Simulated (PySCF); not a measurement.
**Quadrupolar nuclei of ZrF4(dme) in NMR**

ZrF4(dme), C4H10F4O2Zr (singlet state).
Geometry (PBE0-D3(BJ)/def2-SVP, Å), atoms numbered from 1 in this order:
```xyz
21
C4H10F4O2Zr angstrom
Zr    -1.349   -1.348   -0.024
F     -0.974   -0.939    1.844
F     -0.913   -0.945   -1.880
O      1.002   -0.962    0.006
C      1.773   -1.492   -1.062
C      1.311    0.371    0.389
C      0.381    1.330   -0.326
O     -0.966    1.014   -0.006
C     -1.539    1.759    1.056
H      2.837   -1.501   -0.778
H      1.621   -0.922   -1.990
H      1.430   -2.522   -1.219
H      1.166    0.422    1.477
H      2.365    0.594    0.159
H      0.600    2.374   -0.052
H      0.476    1.225   -1.417
H     -1.544    2.829    0.795
H     -1.003    1.592    2.002
H     -2.573    1.408    1.167
F     -3.239   -1.032   -0.014
F     -1.049   -3.240   -0.056
```

Computed at PBE0/pcSseg-1 (def2-TZVP on Zr) (PySCF, non-relativistic but for the core potentials past Kr):

```tsv
atom	environment	nucleus	spin I	Q (b)	CQ = χzz (MHz)	η
O4	oxygen bonded to 2 C and Zr	17O	5/2	-0.0256	11.660	0.902
```

Task: Work back to Vxx, Vyy and Vzz; CQ/MHz = 234.96 (Q/b)(Vzz/au).

Result: Vxx = −Vzz(1 − η)/2 and Vyy = −Vzz(1 + η)/2, in au:

```json
{"atom": "O4", "Vxx (au)": "0.095", "Vyy (au)": "1.844", "Vzz (au)": "-1.938", "Vzz (10²¹ V/m²)": "-18.84"}
```

Task: Give the quadrupolar product PQ = |CQ|√(1 + η²/3), the quadrupolar frequency νQ = 3|CQ|/[2I(2I − 1)] and the Larmor frequency ν0 = |g| × 7.62259 MHz/T × B at 14.1 T, with g(17O) = −0.75752.

Result: 
```csv
atom,PQ (MHz),νQ (MHz),ν0 (MHz),νQ/ν0
O4,13.15,1.749,81.42,0.021
```

For O4: PQ = 11.66 × 1.1275, νQ = 11.66 × 0.1500, ν0 = 5.7742 MHz/T × 14.1 T.

Task: Second-order quadrupolar shift of the central transition's centre of gravity (half-integer spins, νQ < ν0/10) at 14.1 and 18.8 T.

Result: From −(3/40)(PQ/ν0)²[I(I + 1) − 3/4]/[I(2I − 1)]², which goes as 1/B² (ppm):

```
     site  14.1 T  18.8 T
17O at O4    -156     -88
```

Solvent, lattice and vibrations would change these gradients. Isolated species at its PBE0-D3(BJ)/def2-SVP geometry, gas phase. Atoms past krypton carry effective core potentials; spin–orbit coupling is left out. With a basis this small, the couplings can be 20 % off.

The PBE0/pcSseg-1 Zr:def2-TZVP NMR shielding run behind this (21 atoms in its input) took 49 s on 2 threads of AMD EPYC 7B13, with a peak memory of 2.2 GiB. The host was shared with other jobs, which can slow a run.
